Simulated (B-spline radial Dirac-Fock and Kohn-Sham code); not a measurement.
Bk²⁺: non-radiative channels of the N1 vacancy

System: Bk²⁺ in the configuration [Rn] 5f9.

The computed values come from a radial B-spline solver: independent-particle rates on relativistic LDA orbitals of the hole state (multipoles up to L = 3, Coulomb Auger matrix elements, transition energies from Dirac-Fock). Kinetic energies are configuration averages from the vacuum level; the two-hole energies are estimated from single-hole states.

| transition | kinetic energy (eV) | width (meV) | share (%) |
| --- | --- | --- | --- |
| N1-N2O4 | 12.07 | 1340 | 8.8 |
| N1-N2O5 | 23.86 | 2190 | 14.3 |
| N1-N3O1 | 52.24 | 801 | 5.2 |
| N1-N3O2 | 129.6 | 990 | 6.5 |
| N1-N2O6 | 148.3 | 574 | 3.7 |
| N1-N2O7 | 149.9 | 626 | 4.1 |
| N1-N3O3 | 209.6 | 781 | 5.1 |
| N1-N3O4 | 325.6 | 662 | 4.3 |
| N1-N3O5 | 337.9 | 821 | 5.4 |
| N1-N7O1 | 808.6 | 521 | 3.4 |

Coster-Kronig rates are the weakest part of this model and often come out 1.5 to 2.5 times too large. The listed channels hold 61 % of the non-radiative rate. Summed by principal shells, of 15.3 eV in all: NNO 80.4 %, NNP 8.7 %, NNN 7.4 %, NOO 3.0 %, NOP 0.5 %.
